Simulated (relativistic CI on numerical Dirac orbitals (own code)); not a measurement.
Method of calculation: Dirac-Coulomb-Breit CI, separate exchange-only KLI orbitals for each configuration, QED by a radiative potential, unscaled Slater integrals (own radial code, finite nucleus).

The strongest absorption lines from the ground level of an ion, among the configurations computed and to levels below about 756 eV (vacuum wavelength in Å, gf): 21.631 (2.3), 21.645 (2.7), 23.350 (6.2), 24.226 (1.8), 42.375 (7.9), 47.782 (2.1), 48.720 (3.9), 49.778 (2.5).

(1) Which ion is it?
A. Cn XLIV
B. Lv L
C. Lv XLVI
D. Lv XLVIII

Results:

(1) D. Lv XLVIII has 69 electrons and the ground level 5s²5p⁶5d ²D3/2; the strongest line goes to 5s²5p⁶5f ²F°5/2. The pattern of lines fixes the number of electrons, and along that sequence the line energies rise steadily with the charge (about as its square where n changes within one kind of shell, about linearly where n is kept but much faster in heavy ions where fine structure, which grows about as Z⁴, sets the gap, and irregularly where shells cross), which fixes Z. Configurations outside the model, such as inner-shell arrays, can give stronger lines. At this charge energies of transitions that change n are usually good to better than 1 %, and those within a shell (Δn = 0) to a few per cent.

LS names give the leading component of a level, which can be under half, so a name can repeat, a term be missing and a line seem to break the LS rules.

Run time: the run behind this took 1.8 s on one thread of Intel Xeon Platinum 8488C (Sapphire Rapids). The host was shared, so the time is rough.
